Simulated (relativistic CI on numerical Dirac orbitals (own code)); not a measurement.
Energy levels of Md XX

Calculated at this level of theory: Dirac-Coulomb-Breit CI, separate exchange-only KLI orbitals for each configuration, a model potential for QED, unscaled Slater integrals (own radial code, finite nucleus).

Configurations in the expansion (outside the closed core [Xe] 4f14): 5d¹⁰5f²6s², 5d¹⁰5f³6s, 5d¹⁰5f6s²6p, 5d¹⁰5f²6s6p, 5d¹⁰5f6s6p², 5d¹⁰5f²6s6d, 5d¹⁰5f6s²5g, 5d⁹5f³6s², 5d¹⁰6s²6p6d, 5d¹⁰5f6s²6d, 5d¹⁰5f²6s6f, 5d¹⁰5f³6d, 5d¹⁰6s²5g6p, 5d¹⁰5f²6p6d, 5d¹⁰5f6s²7s, 5d¹⁰5f³5g, 5d¹⁰5f²6s6g, 5d¹⁰5f6s²6f, 5d¹⁰5f6s6p6f, 5d¹⁰5f²6s5g, 5d¹⁰5f6s6d², 5d¹⁰5f²5g6p, 5d¹⁰5f⁴, 5d⁹5f⁵, 5d¹⁰6s²6p², 5d¹⁰6s6p³, 5d¹⁰6s6p²6d, 5d¹⁰6s²6d², 5d¹⁰6s6p6d², 5d¹⁰6s6d³, 5d¹⁰6s²5g², 5d¹⁰6s5g²6p, 5d¹⁰6s5g²6d, 5d¹⁰6s²6p6f, 5d¹⁰6s6p²6f, 5d¹⁰6s6p6d6f, 5d¹⁰6s²6f², 5d¹⁰6s6p6f², 5d¹⁰6s6d6f². Double excitations out of closed p, d and f shells are left out; levels of such configurations are missing from the list, as are those of other unlisted configurations, and high levels can miss mixing partners. Some configurations lack a partner that the ground configuration has and come out too high, among them 5d¹⁰5f²6s6f, 5d¹⁰5f²6s6g, 5d¹⁰5f²6s5g.

The lowest level is 5d¹⁰5f²6s² ³H4, with 83 % of that term; Hund's rules for 5d¹⁰5f²6s² give ³H with J = 4, in agreement.

```
No.  Configuration  Term  J  E (cm⁻¹)    %  Next component (%)  Landé g   jj configuration (%)
  1     5d¹⁰5f²6s²    ³H  4       0.0   83               15 ¹G    0.835           5f5/2^2 (99)
  2     5d¹⁰5f²6s²    ³F  2   10858.6   78               19 ¹D    0.744           5f5/2^2 (92)
  3     5d¹⁰5f²6s²    ³H  5   25241.9  100                        1.032      5f5/2 5f7/2 (100)
  4     5d¹⁰5f²6s²    ¹G  4   31273.3   45               40 ³F    1.070       5f5/2 5f7/2 (98)
  5     5d¹⁰5f²6s²    ³F  3   32026.2   99                        1.082       5f5/2 5f7/2 (99)
  6     5d¹⁰5f²6s²    ³P  0   43107.4   83               16 ¹S                    5f5/2^2 (90)
  7     5d¹⁰5f²6s²    ³H  6   43618.1   80               20 ¹I    1.132       5f5/2 5f7/2 (57)
  8     5d¹⁰5f²6s²    ³P  2   50363.2   41               40 ¹D    1.148       5f5/2 5f7/2 (88)
  9     5d¹⁰5f²6s²    ³P  1   58888.5  100                        1.499      5f5/2 5f7/2 (100)
 10     5d¹⁰5f²6s²    ³F  4   59896.3   58               38 ¹G    1.140           5f7/2^2 (99)
 11     5d¹⁰5f²6s²    ¹I  6   67193.1   80               20 ³H    1.032           5f7/2^2 (57)
 12     5d¹⁰5f²6s²    ³P  2   79505.3   55               36 ¹D    1.257           5f7/2^2 (91)
 13    5d¹⁰5f6s²6p    ³G  3   88502.1   71               21 ¹F    0.828      5f5/2 6p1/2 (100)
 14    5d¹⁰5f6s²6p    ³F  2  101218.4   47               27 ¹D    0.881       5f5/2 6p1/2 (94)
 15     5d¹⁰5f²6s²    ¹S  0  116671.9   80               16 ³P                    5f7/2^2 (89)
 16    5d¹⁰5f6s²6p    ³D  3  121268.9   50               32 ³F    1.190       5f7/2 6p1/2 (99)
 17    5d¹⁰5f6s²6p    ³G  4  126145.3   42               29 ¹G    1.088       5f7/2 6p1/2 (98)
 18      5d¹⁰5f³6s   ⁵I°  4  141747.8   80              18 ³H°    0.642        5f5/2^3 6s (85)
 19      5d¹⁰5f³6s   ⁵I°  5  149940.9   64              16 ³H°    0.926        5f5/2^3 6s (71)
 20      5d¹⁰5f³6s   ⁵F°  1  164191.9   60              30 ³D°    0.258        5f5/2^3 6s (79)
 21      5d¹⁰5f³6s   ⁵I°  6  166135.7   85               7 ³I°    1.071  5f5/2^2 5f7/2 6s (86)
 22      5d¹⁰5f³6s   ⁵F°  2  167505.2   39              24 ³D°    1.184        5f5/2^3 6s (76)
 23      5d¹⁰5f³6s   ⁵I°  5  173615.1   31              28 ³I°    0.972  5f5/2^2 5f7/2 6s (66)
 24      5d¹⁰5f³6s   ⁵G°  2  176128.9   67              17 ³F°    0.542        5f5/2^3 6s (72)
 25      5d¹⁰5f³6s   ⁵I°  7  179234.9   82              12 ³K°    1.153  5f5/2 5f7/2^2 6s (50)
 26      5d¹⁰5f³6s   ⁵F°  3  179655.3   50              20 ⁵G°    1.147        5f5/2^3 6s (46)
 27      5d¹⁰5f³6s   ³G°  4  181164.2   31              25 ³H°    0.994  5f5/2^2 5f7/2 6s (85)
 28      5d¹⁰5f³6s   ⁵S°  2  181414.7   41              29 ⁵F°    1.436  5f5/2^2 5f7/2 6s (88)
 29      5d¹⁰5f³6s   ⁵G°  3  183837.2   51              26 ⁵F°    1.000  5f5/2^2 5f7/2 6s (81)
 30      5d¹⁰5f³6s   ³I°  5  184955.0   44              24 ³G°    1.065  5f5/2^2 5f7/2 6s (97)
 31      5d¹⁰5f³6s   ⁵I°  8  190200.5   67              27 ³K°    1.202  5f5/2 5f7/2^2 6s (45)
 32      5d¹⁰5f³6s   ⁵F°  4  190445.9   53              15 ³H°    1.165  5f5/2^2 5f7/2 6s (69)
 33      5d¹⁰5f³6s   ³K°  6  192302.0   45              40 ³I°    0.965  5f5/2^2 5f7/2 6s (89)
 34      5d¹⁰5f³6s   ³P°  1  193313.0   26              24 ⁵F°    1.068  5f5/2^2 5f7/2 6s (81)
 35      5d¹⁰5f³6s   ³F°  2  194850.4   29              18 ⁵S°    1.095  5f5/2^2 5f7/2 6s (67)
 36      5d¹⁰5f³6s   ⁵G°  4  195059.7   64               9 ³G°    1.091  5f5/2^2 5f7/2 6s (80)
 37      5d¹⁰5f³6s   ³G°  3  197033.4   65              19 ³F°    0.903  5f5/2^2 5f7/2 6s (82)
 38     5d¹⁰6s²6p²    ³P  0  197448.7   69               28 ¹S                    6p1/2^2 (96)
 39      5d¹⁰5f³6s   ⁵F°  5  200751.8   39              27 ⁵G°    1.236  5f5/2 5f7/2^2 6s (58)
 40      5d¹⁰5f³6s   ⁵D°  0  201967.8   60              40 ³P°           5f5/2^2 5f7/2 6s (98)
 41      5d¹⁰5f³6s   ³D°  3  202019.3   31              25 ⁵D°    1.211  5f5/2^2 5f7/2 6s (68)
 42      5d¹⁰5f³6s   ³H°  6  202041.1   38              33 ⁵G°    1.164  5f5/2^2 5f7/2 6s (55)
 43      5d¹⁰5f³6s   ³K°  7  203904.4   53              23 ³L°    1.013  5f5/2^2 5f7/2 6s (64)
 44      5d¹⁰5f³6s   ⁵D°  2  205423.4   48              28 ³F°    1.173  5f5/2^2 5f7/2 6s (95)
 45      5d¹⁰5f³6s   ⁵D°  1  205888.5   51              17 ³D°    1.317  5f5/2^2 5f7/2 6s (95)
```

Energies count from the lowest computed level; ° marks odd parity. Filled j subshells are mostly left out of the jj labels.

The mean weight of the leading LS term, summed over parents, in these 45 levels is 59 %, and that of the leading jj configuration (from the same eigenvectors) 82 %, so jj coupling describes them better and the LS labels are nominal.

At this charge transitions that keep the count of f electrons are usually good to a few per cent. Terms inside the open d or f shell come out 10 to 20 % too wide with unscaled integrals. Levels that differ in their count of f electrons can be misplaced by several ten thousand cm⁻¹, since the correlation energy of f electrons is missing or only estimated; rates across such gaps can be off by orders of magnitude.

LS names give the leading component of a level, which can be under half, so a name can repeat, a term be missing and a line seem to break the LS rules.

Timing: the calculation behind this took 15 s of wall time on one thread of Intel Xeon 6975P-C (Granite Rapids). The host was shared with other jobs.
